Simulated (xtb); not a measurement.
Here is a job for xtb.
```
$ xtb mol.xyz --gfn 2 --opt vtight --json

# file mol.xyz
3

Te     0.01409211     0.79082875     0.05922409
H     -1.12368805    -0.42499054    -0.02138079
H      1.15327865    -0.40926957     0.02695290
```

Question: What HOMO-LUMO gap does xtb with GFN2-xTB give?

Answer: 4.49 eV

Question: What total energy at the end of the optimisation does GFN2-xTB give?

Answer: -4.0919 Eh
